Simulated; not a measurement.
Reactions of CH₈GeO₃Si (`C[SiH](O)[O][GeH2][OH]`).

Calculated with an electronic-structure code (gas phase, PBE0-D4/def2-TZVP geometries, no zero-point term in ΔE). CCSD(T)/CBS adds triple-zeta CCSD(T) − MP2 to the extrapolated MP2 energy (def2 sets, frozen cores). This one scheme is used for every species. Triplets are unrestricted, without spin–orbit coupling. For Ge outer-core shells are correlated without core-valence functions, which leaves a few kJ/mol of doubt a bond. Scalar relativity is left out up to krypton. Each species was taken in one conformer, which may not be the lowest.

Order these by ΔE at CCSD(T)/CBS, lowest first. (An estimate is asked.)
A. `C[SiH](O)[O][GeH2][OH]` + H₂O → `C[SiH](O)O` + `[OH][GeH2][OH]`
B. `C[SiH](O)[O][GeH2][OH]` + `BC` → `[BH2][GeH2][OH]` + `CO[SiH](C)O`
C. `C[SiH](O)[O][GeH2][OH]` + `O[SiH2]O` → `O[SiH2][O][GeH2][OH]` + `C[SiH](O)O`
D. `C[SiH](O)[O][GeH2][OH]` → `[CH2]` (triplet) + `O[SiH2][O][GeH2][OH]`
E. `C[SiH](O)[O][GeH2][OH]` → `[OH][GeH2][OH]` + `C[Si]O`
F. `C[SiH](O)[O][GeH2][OH]` + `C[Si](O)(F)F` → `C[SiH](O)[Si](O)(F)F` + `C[O][GeH2][OH]`

C (+6.5 kJ/mol), A (+27.5 kJ/mol), B (+180.2 kJ/mol), F (+273.9 kJ/mol), E (+324.8 kJ/mol), D (+493.5 kJ/mol).

Largest T1 diagnostic: 0.014, for `C[Si]O`.

Wall-clock times of runs on species here: PBE0-D4/def2-TZVP vibrational analysis (10 runs), 0.8 s to 1.9 min each. They ran on 2 to 4 threads of various AMD EPYC and Arm Neoverse processors (where recorded). Some shared hosts; development build.
